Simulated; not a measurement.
A barrier at the coupled-cluster level

Start structure (SiNH₅O₂, closed shell), relaxed at PBE0-D4/def2-TZVP:

Si1  (-0.384, -0.131, 0.067)
N2  (1.231, -0.553, -0.261)
H3  (-1.345, -1.231, 0.325)
O4  (-0.256, 0.806, 1.409)
O5  (-1.038, 0.609, -1.241)
H6  (1.886, -0.683, 0.491)
H7  (1.483, -1.078, -1.081)
H8  (-1.059, 0.944, 1.914)
H9  (-0.518, 1.317, -1.625)
(Å)

The step: SiNH₅O₂ ([NH2][SiH]([OH])[OH]) → SiH₂O₂ ([OH][Si][OH]) + NH₃ (still joined by a long Si–N bond); bonds formed: N2–H3; bonds broken: Si1–H3; bonds weakened to dative contacts: Si1–N2. Computed with an electronic-structure code (basis: def2-TZVPP and def2-QZVPP); correlated methods freeze the cores. Extrapolation: Hartree–Fock as exp(−7.88 √X), correlation as X^−2.97. Energies below are by CCSD(T) at an estimated basis limit (MP2 extrapolated from triple and quadruple zeta, plus CCSD(T) − MP2 in triple zeta).

What are the electronic barrier and the energy of the step, from the start structure to the end structure? (An estimate is asked for; the value comes from the calculation.)

Computed: Barrier 3.413 eV; step energy 1.709 eV (uphill); reverse barrier, their difference, 1.704 eV. Barrier and step energy count from the start structure, the reverse barrier from the end structure.

The saddle point: One imaginary mode of 1533i cm⁻¹.
```
  pair  start (Å)  saddle (Å)  end (Å)
 N2–H3       2.73        1.39     1.01
Si1–N2       1.70        1.87     2.11
Si1–H3       1.48        1.62     2.69
```

Zero-point energy (harmonic, PBE0-D4): ZPE is 1.741 eV at the start and 1.629 eV at the saddle, so the barrier goes from 3.413 to 3.302 eV.

First-order rate constant out of the start structure at 498 K by transition-state theory, with harmonic vibrational free energies alone and no tunnelling: ΔA‡ = 3.281 eV, so k = (kB T/h) exp(−ΔA‡/kB T) ≈ 10^-20 s⁻¹ (an order of magnitude at best: rotation, the number of equivalent paths and anharmonicity are left out).

The T1 diagnostic stays at or below 0.015. The restricted Hartree–Fock reference is unstable towards an unrestricted one at one or more of these structures.

Losses and insertions of silylenes and their heavier kin drive the gas-phase chemistry of silicon and germanium vapour deposition.

Labels in which every atom is bracketed show which atoms are joined, not bond orders.

For scale, one of the runs: CCSD(T)/def2-TZVPP, 205 basis functions, launched by `dft run in.yaml --threads 4 --pin off --events-out ev --progress --plain --max-ram 9574MiB`. Time: 48 s of wall clock on 4 CPU threads of an Intel Xeon; the host was shared. Peak host memory: 2.8 GiB.
